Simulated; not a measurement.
Results of a calculation; reference values are marked as such.
Ionisation ladder of neptunium, from Np I to Np XXII. Each ion is in the ground configuration listed by NIST, and IE = E(next ion) - E(this ion). Code: a radial shooting solver on a logarithmic mesh with Libxc functionals. Model: scalar-relativistic Kohn-Sham, PBEsol, spin-polarised, spherical densities, finite nucleus; open shells are filled with parallel spins first (spin-orbit coupling, left out, can overturn this in heavy ions); Fermi nuclear charge, rms radius 5.7436 fm.

species,configuration,E (hartree),"IE, Delta-SCF (eV)",-e(HOMO) (eV),HOMO,<r> HOMO (bohr),"IE, NIST (eV)",kind,error (eV)
Np I,[Rn] 5f4 6d1 7s2,-28741.4419,6.095,2.684,6d up,3.13,6.266,exp.,-0.171
Np II,[Rn] 5f4 6d1 7s1,-28741.2180,10.042,8.566,6d up,2.86,11.5,semi-emp.,-1.458
Np III,[Rn] 5f5,-28740.8489,21.539,15.258,5f up,1.44,19.7,semi-emp.,+1.839
Np IV,[Rn] 5f4,-28740.0574,35.123,28.032,5f up,1.34,33.8,semi-emp.,+1.323
Np V,[Rn] 5f3,-28738.7666,50.074,42.345,5f up,1.27,48,theory,+2.074
Np VI,[Rn] 5f2,-28736.9264,66.162,57.892,5f up,1.21,65,theory,+1.162
Np VII,[Rn] 5f1,-28734.4950,94.242,74.495,5f up,1.17,92,theory,+2.242
Np VIII,[Hg] 5f1 6p5,-28731.0317,107.55,89.918,5f up,1.15,107,theory,+0.6
Np IX,[Hg] 5f1 6p4,-28727.0792,120.93,105.83,5f up,1.13,121,theory,-0.1
Np X,[Hg] 5f1 6p3,-28722.6350,139.10,122.20,5f up,1.11,136,theory,+3.1
Np XI,[Hg] 5f1 6p2,-28717.5232,148.48,138.57,5f up,1.09,151,theory,-2.5
Np XII,[Hg] 6p2,-28712.0665,170.52,163.22,6p up,1.46,179,theory,-8.5
Np XIII,[Hg] 6p1,-28705.7999,185.29,178.03,6p up,1.44,196,theory,-10.7
Np XIV,[Hg],-28698.9908,237.86,229.56,6s,1.26,233,theory,+4.9
Np XV,[Xe] 4f14 5d10 6s1,-28690.2494,256.64,248.21,6s up,1.24,252,theory,+4.6
Np XVI,[Xe] 4f14 5d10,-28680.8180,360.35,347.38,5d,0.817,355,theory,+5.3
Np XVII,[Xe] 4f14 5d9,-28667.5756,386.96,373.83,5d down,0.808,382,theory,+5.0
Np XVIII,[Xe] 4f14 5d8,-28653.3550,413.92,400.64,5d down,0.799,408,theory,+5.9
Np XIX,[Xe] 4f14 5d7,-28638.1439,441.16,427.77,5d down,0.790,438,theory,+3.2
Np XX,[Xe] 4f14 5d6,-28621.9315,468.64,455.16,5d down,0.782,466,theory,+2.6
Np XXI,[Xe] 4f14 5d5,-28604.7095,504.21,490.18,5d up,0.774,495,theory,+9.2
Np XXII,[Xe] 4f14 5d4,-28586.1800,533.12,518.94,5d up,0.766,535,theory,-1.9

Reference values: NIST Atomic Spectra Database (exp. = measured, semi-emp. = semi-empirical, theory = theoretical value adopted there). The ionisation energy per charge of the ion left behind rises most, in proportion, at Np III ([Rn] 5f5), from 5.021 to 7.180 eV. Against the entries that are not theoretical the mean signed error is -0.5 % and the largest -12.7 %. Open shells are spherical and high-spin; term and fine-structure splittings are not resolved. Spin-orbit splitting is averaged out at the scalar-relativistic level.

Cost: 23 timed runs behind this took 0.25 to 0.36 s of wall time each (median 0.29 s), on one thread (processor not recorded).
